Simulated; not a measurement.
The numbers below are computed, except where a source is named.
Task: Valence configurations of Ac II (all share [Rn]). Code: a radial shooting solver on a logarithmic mesh with Libxc functionals. Model: Dirac Kohn-Sham, PBE, spin-unpolarised, spherical densities, finite nucleus; open shells are shared between the two j in proportion to 2j + 1; Fermi nuclear charge, rms radius 5.6697 fm. Order these by energy: 6d2; 7s2; 6d1 7p1; 7s1.5 7p0.5; 6d1 7s1; 5f2; 5f0.5 7s1.5; 5f1 7s1; 5f1 7p1; 7s1 7p1.

Result: From the lowest, in eV above it: 7s2 0.000; 6d1 7s1 1.141; 5f0.5 7s1.5 1.590; 7s1.5 7p0.5 1.825; 6d2 2.444; 5f1 7s1 3.649; 7s1 7p1 3.664; 6d1 7p1 4.615; 5f1 7p1 6.889; 5f2 8.552. NIST lists [Rn] 7s2 as the ground configuration; this level of theory agrees among the configurations tried. The energies are those of spherical spin-averaged densities, not of single terms.

Cost: 10 timed runs behind this took 0.18 to 0.27 s of wall time each (median 0.2 s), on one thread (processor not recorded).
